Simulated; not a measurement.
`C=C[CH2][GaH2]` + `CNC` → `C[N](C)[GaH2]` + `C=CC` at 298.15 K and 1 bar (ligand exchange at a Ga–C bond).

Isolated molecules relaxed with PBE0-D4/def2-TZVP; ΔE leaves out vibrations. CCSD(T)/CBS is the MP2 limit (def2-TZVPP, def2-QZVPP) plus CCSD(T) − MP2 in def2-TZVPP, frozen cores. For Ga outer-core shells are correlated without core-valence functions, which leaves a few kJ/mol of doubt a bond. Scalar relativity is left out up to krypton. One conformer a species, not always the lowest.

```csv
species,CCSD(T)/CBS energy (Eh),H − E (kJ/mol),S (J/(mol·K))
`C=C[CH2][GaH2]`,-2042.27122,237.4,318.2
`CNC`,-135.00321,256.9,271.4
`C[N](C)[GaH2]`,-2059.55128,270.6,323.7
`C=CC`,-117.74610,222.5,264.5
```

H − E and S are ideal-gas, rigid-rotor, harmonic terms from PBE0-D4/def2-TZVP, for one conformer and one mirror image of each species. 1 Eh = 2625.50 kJ/mol, R = 8.31446 J/(mol·K).

By hand: ΔE, ΔH, ΔS and ΔG.

ΔE = (-2059.55128) + (-117.74610) − (-2042.27122) − (-135.00321) = -0.02295 Eh = -60.3 kJ/mol. Δ(H − E) = 270.6 + 222.5 − 237.4 − 256.9 = -1.2, so ΔH = -61.5 kJ/mol. ΔS = 323.7 + 264.5 − 318.2 − 271.4 = -1.4 J/(mol·K). ΔG = -61.5 − 298.15 × (-1.4)/1000 = -61.1 kJ/mol.

By hand: the equilibrium constant, and the temperature at which ΔG would vanish if ΔH and ΔS stayed fixed.

log₁₀ K = −ΔG/(RT ln 10) = 10.7. ΔG = 0 at ΔH/ΔS = 43929 K, far beyond where these terms or the molecules hold.

The number of gas molecules stays the same, so ΔS is small and ΔH decides. A doubt of 5 kJ/mol in ΔE shifts log₁₀ K by 0.9 here. Other conformers and mirror images would add mixing entropy, several J/(mol·K) or more a flexible species. These are equilibria of isolated gas molecules and say nothing of rates. Largest T1 diagnostic: 0.015 (customary marks: 0.02 for closed shells, 0.045 for open ones).

Wall-clock times of runs on species here (9 to 12 atoms): PBE0-D4/def2-TZVPP single point (4 runs), 1.2 to 3.2 s each; MP2/def2-QZVPP single point (3 runs), 7.5 to 20 s each; PBE0-D4/def2-TZVP relaxation (4 runs), 12 to 25 s each; CCSD(T)/def2-TZVPP single point (4 runs), 11 s to 3.2 min each; PBE0-D4/def2-TZVP vibrational analysis (4 runs), 38 s to 2.8 min each. They ran on 2 to 4 threads of Arm Neoverse V1 or Arm Neoverse V2 (where recorded). Some hosts were shared with other jobs. The program was a development build.
